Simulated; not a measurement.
Ba I, 56 electrons, occupied as [Kr] 4d10 5s1.75 5p6 6s2 7s0.25 (fractional occupations, a model configuration).

Calculated with a radial shooting solver on a logarithmic mesh with Libxc functionals: Dirac Kohn-Sham, PBE, spin-unpolarised, spherical densities, finite nucleus; Fermi nuclear charge, rms radius 4.8378 fm.

Energy parts (eV):
total: -221464.70
kinetic: 236396.31
electron-nucleus: -538460.28
Hartree: 85989.77
exchange-correlation: -5390.50

Orbitals (lengths in bohr, moments of r in powers of bohr; <r^-3> diverges for s and p1/2; r(90%) holds 90 % of the orbital's charge):
| orbital | occ. | eigenvalue (eV) | <1/r> | r(90%) | <r^-3> | small-component weight |
|---|---|---|---|---|---|---|
| 1s1/2 | 2 | -37228.50 | 60.70 | 0.0461 | - | 4.28e-02 |
| 2s1/2 | 2 | -5884.184 | 14.25 | 0.170 | - | 9.23e-03 |
| 2p1/2 | 2 | -5543.043 | 14.23 | 0.151 | - | 9.27e-03 |
| 2p3/2 | 4 | -5161.311 | 12.99 | 0.159 | 6295 | 8.75e-03 |
| 3s1/2 | 2 | -1243.986 | 5.121 | 0.429 | - | 2.79e-03 |
| 3p1/2 | 2 | -1100.775 | 5.033 | 0.423 | - | 2.73e-03 |
| 3p3/2 | 4 | -1026.987 | 4.724 | 0.440 | 1247 | 2.59e-03 |
| 3d3/2 | 4 | -775.7026 | 4.585 | 0.415 | 202.6 | 2.47e-03 |
| 3d5/2 | 6 | -759.9740 | 4.506 | 0.420 | 185.5 | 2.43e-03 |
| 4s1/2 | 2 | -245.9586 | 2.102 | 0.969 | - | 8.41e-04 |
| 4p1/2 | 2 | -193.8915 | 1.997 | 1.01 | - | 7.77e-04 |
| 4p3/2 | 4 | -178.5101 | 1.897 | 1.05 | 260.7 | 7.31e-04 |
| 4d3/2 | 4 | -93.4591 | 1.671 | 1.20 | 34.38 | 5.90e-04 |
| 4d5/2 | 6 | -90.8431 | 1.646 | 1.21 | 31.20 | 5.78e-04 |
| 5s1/2 | 1.75 | -35.5703 | 0.8112 | 2.35 | - | 1.79e-04 |
| 5p1/2 | 2 | -21.9788 | 0.7100 | 2.70 | - | 1.40e-04 |
| 5p3/2 | 4 | -19.8599 | 0.6753 | 2.82 | 35.64 | 1.29e-04 |
| 6s1/2 | 2 | -4.0189 | 0.2756 | 6.64 | - | 2.34e-05 |
| 6p1/2 | 0 | -1.8962 | 0.2126 | 8.76 | - | 1.38e-05 |
| 6p3/2 | 0 | -1.7309 | 0.2031 | 9.20 | 2.790 | 1.28e-05 |
| 7s1/2 | 0.25 | -0.5929 | 0.08999 | 19.4 | - | 2.58e-06 |

The highest occupied level is 7s1/2 at -0.593 eV. The configuration is held as typed, so some empty levels lie below it. The electron density at the nucleus is 3.227e+05 e/bohr^3. Summed over all electrons, <r^2> = 141.8 bohr^2, which gives a Langevin (diamagnetic) susceptibility term of -112 x 10^-6 cm^3/mol. The density falls to 0.001 e/bohr^3 at r = 5.44 bohr.

Timing: the run behind this took 0.22 s (wall time) on one thread (processor not recorded).
